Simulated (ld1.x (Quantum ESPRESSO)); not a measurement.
Pseudopotential generation for Fm (Z = 100): PAW, PBEsol, scalar-relativistic.

* Element: Fm
* Generator: ld1.x (Quantum ESPRESSO) 7.5
* Type: PAW
* Functional: PBEsol
* Relativity: scalar-relativistic
* Frozen core: [Xe] 4f14 5d10
* Valence charge: 22
* Reference configuration: 5f12 6s2 6p6 6d0 7s1.5 7p0 (charge +0.5)
* Partial waves: 6s (bound): rcut 1.60, rcutus 1.75 bohr; 7s (bound): rcut 1.60, rcutus 1.75 bohr; 6p (bound): rcut 2.45, rcutus 2.70 bohr; 7p (bound, empty): rcut 2.45, rcutus 2.70 bohr; 6d (bound, empty): rcut 2.35, rcutus 2.65 bohr; 6d channel at 0.95 Ry: rcut 2.35, rcutus 2.65 bohr; 5f (bound): rcut 1.35, rcutus 1.55 bohr; 5f channel at 1.4 Ry: rcut 1.35, rcutus 1.55 bohr
* Local potential: all-electron potential smoothed inside 1.75 bohr (lloc = -1)
* Core correction: Bessel-smoothed model core inside 1.30 bohr
* Augmentation charge: BG, radius 1.00 bohr

**Question.** Does the generator finish with these settings?

**Answer.** Yes, a potential is produced and its reference levels are reproduced.

**Question.** Is the overlap operator S = 1 + Σ q|β⟩⟨β| positive definite (Bessel basis up to 400 Ry)?

**Answer.** No: its lowest eigenvalue is -0.230, in the p channel, so the generalised eigenproblem breaks down once the basis is large enough.

Its largest configuration-test error is -18 meV (5f12 6s2 6p6 6d0 7s0 7p0). Test run stopped at test 6 of 7 (negative rho).

The ghost test of this file was not conclusive. Its overlap operator is not positive definite in a basis up to 400 Ry (lowest eigenvalue p -0.23), so the file is unfit for use: the generalised eigenproblem breaks down once the basis is large enough, and its test numbers describe a broken file.

Time and hardware: the run behind this needed 4.3 s of wall time on one thread (processor not recorded).
